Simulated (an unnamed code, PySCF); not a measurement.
Sn(H)(F)2(OMe) (CH₄F₂OSn), SMILES C[O][SnH]([F])[F].

Coordinates come from a B3LYP-D3(BJ)/def2-SVP optimisation. The structure was generated by enumeration; whether it is a known compound was not checked. The def2 effective core potentials stand for the cores of Sn; spin–orbit coupling is left out. The values are those of a single conformer.

Vertical ionisation energy (IE) and electron affinity (EA) in eV. Rows of orbital energies are one-electron estimates. Where ΔSCF, EOM or ADC give a negative EA the extra electron is unbound and the value depends on the basis.

```json
[
 {"level": "−ε(HOMO), −ε(LUMO), HF/def2-TZVP (PySCF)", "IE": "12.60", "EA": "-1.90"},
 {"level": "−ε(HOMO), −ε(LUMO), PBE/def2-TZVP (PySCF)", "IE": "6.90", "EA": "2.88"},
 {"level": "ΔSCF, CAM-B3LYP/def2-SVPD (unnamed code), final states of multiplicity 2 and 2", "IE": "10.96", "EA": "0.14"},
 {"level": "ΔSCF, PBE/def2-SVPD (unnamed code), final states of multiplicity 2 and 2", "IE": "…", "EA": "…"}
]
```

Some entries are withheld; supply them. (The exact figures need the calculation; the answer reports its results.)


- ΔSCF, PBE/def2-SVPD (unnamed code), final states of multiplicity 2 and 2, IE: 10.59
- ΔSCF, PBE/def2-SVPD (unnamed code), final states of multiplicity 2 and 2, EA: 0.24

What vertical singlet–triplet gap does ΔSCF give with CAM-B3LYP/def2-SVPD (unnamed code) and with PBE/def2-SVPD (unnamed code)? (Estimate from the structure and the level; the computed values follow.)

5.17 and 4.80 eV (triplet above singlet where positive).
